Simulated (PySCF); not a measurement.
Nb(CH2)(CH2SiH3)3, C4H17NbSi3 (singlet state).
Bonds: Nb1–C2, Nb1–C5, Nb1–C12, Nb1–C19, C5–Si6, C12–Si13, C19–Si20. Hydrogens: H3, H4 on C2; H7, H8 on C5; H9, H10, H11 on Si6; H14, H15 on C12; H16, H17, H18 on Si13; H21, H22 on C19; H23, H24, H25 on Si20.

The closed-shell ground state was solved at several levels (PySCF, density fitting, gas phase). Isolated species at its PBE0-D3(BJ)/def2-SVP geometry, gas phase. Atoms past krypton carry effective core potentials; spin–orbit coupling is left out.

| level | basis functions | total energy (Eh) | HOMO (eV) | LUMO (eV) | gap (eV) | dipole (D) |
| --- | --- | --- | --- | --- | --- | --- |
| B3LYP/pcSseg-1 (def2-TZVP on Nb) | 265 | -1088.1079 | -6.31 | -2.25 | 4.06 | 0.93 |
| CAM-B3LYP/def2-SVPD | 322 | -1087.5126 | -7.77 | -0.84 | 6.93 | 1.01 |

Q: What might PBE0/pcSseg-1 (def2-TZVP on Nb) (265 basis functions) give for the same quantities?

A: Total energy -1087.4187 Eh, HOMO -6.55 eV, LUMO -2.05 eV, gap 4.50 eV, dipole 0.96 D.

Q: Over all these levels, which gives the widest orbital gap and which the narrowest?

A: CAM-B3LYP/def2-SVPD (range-separated hybrid) has the widest, 6.93 eV, and B3LYP/pcSseg-1 (def2-TZVP on Nb) (global hybrid, 20 % exact exchange) the narrowest, 4.06 eV. Functional and basis both differ between the two, so the spread mixes both effects.

Q: How far do the dipole and the HOMO energy spread over the levels?

A: The dipole runs from 0.93 to 1.01 D (mean 0.96 D) and the HOMO from -7.77 to -6.31 eV.

Wall time of the runs with 25 atoms in the input: B3LYP/pcSseg-1 Nb:def2-TZVP NMR shielding, 2.4 min; PBE0/pcSseg-1 Nb:def2-TZVP NMR shielding, 3.1 min; TDDFT CAM-B3LYP/def2-SVPD, 5.7 min. They ran on one thread of Arm Neoverse N1. Each time covers all that its run computed. The hosts were shared with other jobs, which can slow a run.
